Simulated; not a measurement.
All-electron atom: Lu II in [Xe] 4f14 6s2. All-electron calculation, Dirac Kohn-Sham, exchange-only B88, spin-unpolarised, spherical densities, point nucleus. Program: a radial shooting solver on a logarithmic mesh with Libxc functionals.

Spin-orbit splittings of the eigenvalues, e(l+1/2) - e(l-1/2), with zeta = 2 splitting/(2l+1) and mean radii in bohr:

| shell | occ. | splitting (eV) | zeta (eV) | <r> j=l-1/2 | <r> j=l+1/2 |
|---|---|---|---|---|---|
| 2p | 6 | 1118 | 745.3 | 0.06740 | 0.07501 |
| 3p | 6 | 238.4 | 159.0 | 0.2020 | 0.2162 |
| 3d | 10 | 52.06 | 20.82 | 0.1898 | 0.1942 |
| 4p | 6 | 54.29 | 36.19 | 0.4850 | 0.5177 |
| 4d | 10 | 9.907 | 3.963 | 0.5410 | 0.5525 |
| 4f | 14 | 1.523 | 0.4353 | 0.7147 | 0.7304 |
| 5p | 6 | 6.951 | 4.634 | 1.311 | 1.423 |

Time and hardware: the calculation behind this took 0.24 s on one thread (processor not recorded).
